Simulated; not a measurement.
Cu(PH3)(SMe) (CH6CuPS). The state is a singlet with charge 0. Geometry PBE0-D4/def2-SVP, basis def2-TZVP.

```json
{"run": "A", "HOMO (eV)": "-4.46", "LUMO (eV)": "-1.51"}
{"run": "B", "HOMO (eV)": "-7.41", "LUMO (eV)": "0.93"}
{"run": "C", "HOMO (eV)": "-4.83", "LUMO (eV)": "-1.21"}
{"run": "D", "HOMO (eV)": "-6.53", "LUMO (eV)": "0.16"}
{"run": "E", "HOMO (eV)": "-7.86", "LUMO (eV)": "1.29"}
{"run": "F", "HOMO (eV)": "-5.28", "LUMO (eV)": "-0.88"}
```

LC-ωPBE has ω = 0.4 bohr⁻¹.

Q: The runs used CAM-B3LYP, LC-ωPBE, PBE0, r2SCAN, r2SCANh, ωB97M-V. Estimate which is which.

A: A r2SCAN (0 % exact exchange); B ωB97M-V (range-separated); C r2SCANh (10 % exact exchange); D CAM-B3LYP (range-separated); E LC-ωPBE (range-separated); F PBE0 (25 % exact exchange). Exact exchange lowers occupied and raises empty levels; among semilocal functionals meta-GGAs tend to open the gap a little, and such runs are hard to tell apart. The gap grows from 2.96 eV (r2SCAN) to 9.15 eV (LC-ωPBE).

Run times: 6 timed runs behind this (inputs of 10 atoms) took 2.1 to 8 s of wall time each (median 3.1 s), on 4 threads of Arm Neoverse V2. Of these: LC-wPBE/def2-TZVP single point, 2.1 s; wB97M-V/def2-TZVP single point, 8 s. Each time covers all that its run computed. The hosts were shared, and the program was a development build.
